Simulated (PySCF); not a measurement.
# Calculated properties of `COC1=CC=C[CH+]C1`

C₇H₉O (charge +1).
Geometry (GFN2-xTB, Å), atoms numbered from 1 in this order:
```
atom  x, y, z in Å
C1     2.6804    0.6341   -0.2991
O2     1.7439   -0.4267   -0.1407
C3     0.4698   -0.2171   -0.0312
C4    -0.1602    1.0350   -0.0515
C5    -1.5264    1.1296    0.0725
C6    -2.3528   -0.0077    0.2246
C7    -1.8000   -1.2421    0.2512
C8    -0.3483   -1.4446    0.1271
H9     3.6555    0.1547   -0.3615
H10    2.4882    1.1926   -1.2169
H11    2.6588    1.3075    0.5597
H12    0.4241    1.9349   -0.1655
H13   -1.9882    2.1065    0.0531
H14   -3.4186    0.1273    0.3174
H15   -2.4084   -2.1270    0.3655
H16   -0.1421   -2.1298   -0.7082
H17    0.0173   -2.0152    0.9935
```

Structural features include: C=C double bond and ether.

**GFN2-xTB geometry**

| Item | Value |
| --- | --- |
| Point group of the GFN2-xTB geometry | Cs |
| Rotational constants A, B, C of the GFN2-xTB geometry | 4.837, 1.530, 1.179 GHz |

From wB97X-D/def2-SVPD ground state and vertical TDDFT (core frozen in the response) (PySCF):

| Property | Result |
| --- | --- |
| HOMO energy | -13.92 eV |
| LUMO energy | -6.03 eV |
| HOMO–LUMO gap | 7.89 eV |
| Lowest singlet excitation | 3.83 eV (323 nm, f = 0.182) |
| Strongest line among the 8 lowest singlet transitions | S7 at 7.13 eV (174 nm, f = 0.421) |
| Lowest triplet excitation (Tamm–Dancoff) | 2.35 eV |
| Static isotropic polarisability | 81.9 au |
| Electronic spatial extent ⟨r²⟩ about the centre of nuclear charge | 981 bohr² |

Monoisotopic mass of the ion (most abundant isotopes, electron mass counted): 109.0648 u.

The largest Löwdin shares of the HOMO are 0.20 on C7, 0.20 on C4, 0.19 on C6 and 0.14 on O2. The largest Löwdin shares of the LUMO are 0.26 on C5, 0.18 on C3, 0.15 on C7 and 0.08 on O2. The rotational constants make it an asymmetric top with κ = (2B − A − C)/(A − C) = -0.81, nearer the prolate limit (−1). The polarisability is 12.14 Å³ as a volume (1 au = 0.148185 Å³), or 1.41 au for each of the 58 electrons. The 8 singlets span 3.83 to 7.78 eV, and their oscillator strengths add up to 0.75. The principal polarisabilities are 50.3, 84.0 and 111.5 au; their mean is the isotropic value.

The structure is a single GFN2-xTB conformer in the gas phase; no vibrational or solvent corrections.

Time and hardware: the TDDFT wB97X-D/def2-SVPD run behind this (17 atoms in its input) needed 49 s of wall time on one thread of AMD EPYC 9R14, with a peak memory of 1 GiB. The host was shared with other jobs, which can slow a run.
